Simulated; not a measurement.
Species: Br2+. Configuration: [Ar] 3d10 4s2 4p3.

Method: scalar-relativistic Kohn-Sham, LDA (Slater exchange, Perdew-Wang correlation), spin-polarised, spherical densities, finite nucleus; open shells are filled with parallel spins first; Fermi nuclear charge, rms radius 4.1629 fm; computed with a radial shooting solver on a logarithmic mesh with Libxc functionals.

Energy parts (hartree):
| part | energy |
|---|---|
| total | -2601.85908 |
| kinetic | 2657.28460 |
| electron-nucleus | -6249.01352 |
| Hartree | 1077.97645 |
| exchange-correlation | -88.10662 |

Orbitals (lengths in bohr, moments of r in powers of bohr; r(90%) holds 90 % of the orbital's charge):
orbital	occ.	eigenvalue (hartree)	<1/r>	<r^4>	r(90%)
1s up	1	-489.5069	35.61	0.00001567	0.0765
1s down	1	-489.4977	35.61	0.00001567	0.0765
2s up	1	-64.48321	7.885	0.003119	0.293
2s down	1	-64.47733	7.885	0.003118	0.293
2p up	3	-57.03795	7.725	0.002256	0.270
2p down	3	-57.02955	7.724	0.002256	0.270
3s up	1	-9.60162	2.590	0.1966	0.823
3s down	1	-9.58962	2.591	0.1956	0.823
3p up	3	-7.25078	2.440	0.2378	0.864
3p down	3	-7.23711	2.442	0.2356	0.862
3d up	5	-3.34763	2.153	0.4080	0.975
3d down	5	-3.32992	2.159	0.3933	0.968
4s up	1	-1.58486	0.8382	12.51	2.33
4s down	1	-1.48216	0.8409	12.85	2.34
4p up	3	-1.08273	0.7137	23.70	2.74
4p down	0	-0.98217	0.7062	26.16	2.80

The highest occupied level is 4p up at -29.463 eV. The electron density at the nucleus is 4.478e+04 e/bohr^3 (large components only). Spin moment in Bohr magnetons: 3.

The calculation behind this needed 0.17 s of wall time on one thread (processor not recorded).
